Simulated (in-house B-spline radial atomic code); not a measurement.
Whole-atom quantities along the 110-electron series, configuration 1s2 2s2 2p6 3s2 3p6 3d10 4s2 4p6 4d10 4f14 5s2 5p6 5d10 5f14 6s2 6p6 6d3/2(4) 6d5/2(5) 7s1. Breit and QED terms are first order and not part of the total energy; the density at the nucleus is averaged over the nuclear charge. Computed with an all-electron radial atomic-structure program (B-spline basis): Dirac-Hartree-Fock, jj configuration that fills j = l - 1/2 first, finite nuclei.

For ions that NIST doesn't list, the configuration is carried over from the isoelectronic series.

| ion | Z | E/Z² (Eh) | Σ<r²> (bohr²) | n(0)/Z³ (bohr⁻³) | Lamb diamagnetic shielding (ppm) | repulsion over attraction | Breit energy (eV) | vacuum polarisation (eV) |
| --- | --- | --- | --- | --- | --- | --- | --- | --- |
| Ds | 110 | -3.722 | 79.058 | 18.259 | 19941.4 | 0.12582 | 1953.79 | -690.72 |
| Rg+ | 111 | -3.7473 | 68.461 | 19.421 | 20348.4 | 0.12458 | 2025.7 | -738.56 |
| Cn2+ | 112 | -3.7729 | 61.277 | 20.612 | 20765.2 | 0.12328 | 2100.06 | -789.66 |
| Fl4+ | 114 | -3.8252 | 51.458 | 23.288 | 21634.6 | 0.12055 | 2256.86 | -903.96 |
| Mc5+ | 115 | -3.852 | 47.807 | 24.843 | 22090 | 0.11912 | 2339.63 | -968.26 |
| Lv6+ | 116 | -3.8792 | 44.683 | 26.438 | 22558.5 | 0.11767 | 2425.34 | -1037.02 |
| Ts7+ | 117 | -3.9069 | 41.961 | 28.216 | 23043.3 | 0.11617 | 2514.34 | -1111.65 |
| Og8+ | 118 | -3.935 | 39.556 | 30.135 | 23544.6 | 0.11465 | 2606.73 | -1192.25 |

With what power of Z does the column «Σ<r²> (bohr²)» change over this range?

A fit of the logarithm of its size against log Z from Z = 110 to 118 has slope -9.63. Unscreened non-relativistic hydrogenic orbitals would give -2.

Timing: 8 timed runs behind this needed 1.2 to 3.3 s of wall time each (median 1.8 s), on one thread (processor not recorded).
